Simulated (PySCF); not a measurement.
A species of formula C5H9F3 has this rotational fingerprint, computed with PBE0/def2-SVPD in PySCF (dipole) on a GFN2-xTB geometry, gas phase:

* Rotational constants: A = 3130, B = 1413, C = 1220 MHz
* Dipole components: |μa| = 2.49 D, |μb| = 0.68 D, |μc| = 0.38 D
* Inertial defect: -104.86 u·Å²
* κ: -0.80

**Question.** Which structure is it? (One computed conformer of each.)
A. `[CH3:1][CH2:2][CH2:3][CH2:4][C:5]([F:6])([F:7])[F:8]` with C1–C2–C3–C4 -179°, C2–C3–C4–C5 180° (1,1,1-trifluoropentane)
B. `[CH3:1][C:2]([CH3:3])([CH2:4][F:5])[CH:6]([F:7])[F:8]` with C1–C2–C4–F5 180°, C1–C2–C6–F7 -56°
C. `[CH3:1][CH2:2][C@H:3]([CH3:4])[C:5]([F:6])([F:7])[F:8]` with C1–C2–C3–C4 -67°

**Answer.** C. It is CC[C@H](C)C(F)(F)F, an asymmetric top, point group C1. The candidates at the same level (rigid rotor, commonest isotopes):

```
            SMILES  A (MHz)  B (MHz)  C (MHz)  μa (D)  μb (D)  μc (D)  Δ (u·Å²)  point group                        rotor
      CCCCC(F)(F)F     4585    872.0    857.4    2.51    1.03    0.00   -100.35           Cs  near-prolate asymmetric top
    CC(C)(CF)C(F)F     2459     1645     1439    1.13    1.58    0.86   -161.44           C1               asymmetric top
CC[C@H](C)C(F)(F)F     3130     1413     1220    2.49    0.68    0.38   -104.86           C1               asymmetric top
```

`CCCCC(F)(F)F` has A 47 % too high; `CC(C)(CF)C(F)F` has A 21 % too low. No structure here is proved a minimum.

Time and hardware: 3 timed runs behind this (TDDFT PBE0/def2-SVPD; inputs of 17 atoms) took 63 to 76 s of wall time each, on one thread (processor not recorded).
